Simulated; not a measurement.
CH4AlClSi. Total charge 0; spin multiplicity 1. The bonds changed during the relaxation, so this is another structure than the one it started from.

```xyz
8

Cl   -1.223   -1.606   -0.152
C     0.288   -0.605   -0.613
Al   -1.127    0.754   -0.485
Si    0.678    0.405    0.956
H     0.917   -1.224   -1.244
H    -2.271    1.377   -1.368
H     1.899    1.203    0.650
H     0.841   -0.305    2.256
```

Problem. What are the harmonic wavenumbers in cm⁻¹ at PBE0-D4/def2-TZVP (finite differences of forces, unscaled)? (Estimate.)

Solution. The calculation gave: 171, 239, 389, 420, 430, 463, 523, 591, 633, 669, 762, 799, 923, 1069, 1965, 2186, 2206, 3191.

Problem. Is this a minimum?

Solution. Yes, all 18 modes are real.

Problem. Give the ideal-gas thermochemistry at 298.15 K and 1 bar (rigid rotor, harmonic oscillator; point group C1, symmetry number 1).

Solution. Zero-point energy 105.5 kJ/mol; H(298) − E = 123.6 kJ/mol; entropy 321.1 J/(mol·K), of which translation 167.1, rotation 111.4, vibration 42.7; G(298) − E = 27.9 kJ/mol.

Problem. And at 400, 500, 600, 800 and 1000 K?

Solution. 
| T (K) | H − E (kJ/mol) | S (J/mol/K) | G − E (kJ/mol) |
| --- | --- | --- | --- |
| 400 | 134.6 | 352.6 | -6.5 |
| 500 | 146.7 | 379.6 | -43.1 |
| 600 | 159.8 | 403.5 | -82.3 |
| 800 | 188.2 | 444.3 | -167.2 |
| 1000 | 218.7 | 478.3 | -259.6 |

Problem. Rotational constants (cm⁻¹)?

Solution. 0.1775, 0.09924, 0.07415.

Wall times of runs on this molecule (8 atoms): PBE0-D4/def2-TZVP relaxation, 30 s; PBE0-D4/def2-TZVP vibrational analysis, 2.1 min. They ran on 2 threads of Arm Neoverse V2. The hosts were shared, so the times are rough. The program was a development build.
